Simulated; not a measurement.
## What each rung costs, and what it gives

Saddle point of CH8BFO, singlet (CH₅B ([BH2][CH3]) + H₂O + HF → BH₂F ([BH2][F]) + CH₄ + H₂O; bonds formed: B1–F6, C2–H7, H5–O8; bonds broken: B1–C2, H5–F6, H7–O8), PBE0-D4/def2-TZVP structure:

```
12
angstrom
B -1.0558 -0.0416 0.1624
C 0.2327 -1.1022 -0.3208
H -1.2771 0.7818 -0.7084
H -1.9668 -0.8007 0.3659
H 0.5145 1.3457 0.9230
F -0.7192 0.6673 1.4130
H 0.7397 0.2534 -0.1728
O 1.2264 1.2885 0.1980
H -0.3251 -1.5970 -1.1168
H 1.2264 -0.9597 -0.7879
H 0.4045 -1.7942 0.5036
H 0.9999 1.9586 -0.4591
```

Barriers are electronic and count from the start structure reached by relaxing down the imaginary mode.

Computed with an electronic-structure code (basis: as named in each row); correlated methods freeze the cores. B3LYP uses VWN-RPA correlation. Extrapolation: Hartree–Fock as exp(−7.88 √X), correlation as X^−2.97.

Times are rough, for one single point on 4 threads of a shared host (Arm Neoverse V2).

The estimate by CCSD(T) at an estimated basis limit (MP2 extrapolated from triple and quadruple zeta, plus CCSD(T) − MP2 in triple zeta) is 77.7 kJ/mol.

```json
{"method": "HF", "basis": "STO-3G", "time (s)": "under 1", "barrier (kJ/mol)": "191.3", "method less estimate": "113.7"}
{"method": "PBE-D4", "basis": "STO-3G", "time (s)": "under 1", "barrier (kJ/mol)": "59.3", "method less estimate": "-18.3"}
{"method": "SPW92", "basis": "def2-SVP", "time (s)": "under 1", "barrier (kJ/mol)": "4.7", "method less estimate": "-73.0"}
{"method": "B3LYP-D4", "basis": "6-31G", "time (s)": "under 1", "barrier (kJ/mol)": "70.9", "method less estimate": "-6.8"}
{"method": "PBE-D4", "basis": "def2-SVP", "time (s)": "under 1", "barrier (kJ/mol)": "36.5", "method less estimate": "-41.2"}
{"method": "PBE0-D4", "basis": "def2-SVP", "time (s)": "under 1", "barrier (kJ/mol)": "49.6", "method less estimate": "-28.0"}
{"method": "SPW92", "basis": "def2-TZVPP", "time (s)": "under 1", "barrier (kJ/mol)": "20.3", "method less estimate": "-57.3"}
{"method": "PBE-D4", "basis": "def2-TZVPP", "time (s)": "1", "barrier (kJ/mol)": "50.9", "method less estimate": "-26.8"}
{"method": "BLYP-D4", "basis": "def2-TZVPP", "time (s)": "2", "barrier (kJ/mol)": "68.5", "method less estimate": "-9.2"}
{"method": "BHLYP-D4", "basis": "def2-TZVPP", "time (s)": "2", "barrier (kJ/mol)": "88.6", "method less estimate": "10.9"}
{"method": "PBE0-D4", "basis": "def2-TZVPP", "time (s)": "2", "barrier (kJ/mol)": "61.0", "method less estimate": "-16.6"}
{"method": "B3LYP-D4", "basis": "def2-TZVPP", "time (s)": "2", "barrier (kJ/mol)": "74.9", "method less estimate": "-2.7"}
{"method": "CAM-B3LYP-D4", "basis": "def2-TZVPP", "time (s)": "2", "barrier (kJ/mol)": "74.1", "method less estimate": "-3.5"}
{"method": "r2SCAN0-D4", "basis": "def2-TZVPP", "time (s)": "3", "barrier (kJ/mol)": "65.2", "method less estimate": "-12.5"}
{"method": "wB97M-V", "basis": "def2-SVP", "time (s)": "3", "barrier (kJ/mol)": "58.9", "method less estimate": "-18.7"}
{"method": "r2SCAN-D4", "basis": "def2-TZVPP", "time (s)": "3", "barrier (kJ/mol)": "57.6", "method less estimate": "-20.1"}
{"method": "CCSD(T)", "basis": "def2-SVP", "time (s)": "3", "barrier (kJ/mol)": "76.9", "method less estimate": "-0.7"}
{"method": "B2PLYP", "basis": "def2-TZVPP", "time (s)": "4", "barrier (kJ/mol)": "78.1", "method less estimate": "0.4"}
{"method": "PBE-QIDH", "basis": "def2-TZVPP", "time (s)": "4", "barrier (kJ/mol)": "69.2", "method less estimate": "-8.5"}
{"method": "RPA on PBE", "basis": "def2-TZVPP", "time (s)": "4", "barrier (kJ/mol)": "79.5", "method less estimate": "1.8"}
{"method": "wB97X-V", "basis": "def2-TZVPP", "time (s)": "5", "barrier (kJ/mol)": "74.4", "method less estimate": "-3.2"}
{"method": "wB97M-V", "basis": "def2-TZVPP", "time (s)": "6", "barrier (kJ/mol)": "72.7", "method less estimate": "-4.9"}
{"method": "B97M-V", "basis": "def2-TZVPP", "time (s)": "6", "barrier (kJ/mol)": "74.7", "method less estimate": "-3.0"}
{"method": "MP2", "basis": "def2-QZVPP", "time (s)": "21", "barrier (kJ/mol)": "71.5", "method less estimate": "-6.1"}
{"method": "CCSD(T)", "basis": "def2-TZVPP", "time (s)": "100", "barrier (kJ/mol)": "78.9", "method less estimate": "1.2"}
```

All methods are single points on the PBE0-D4 structures.

No T1 diagnostic of these runs exceeds 0.011.

Labels in which every atom is bracketed show which atoms are joined, not bond orders.
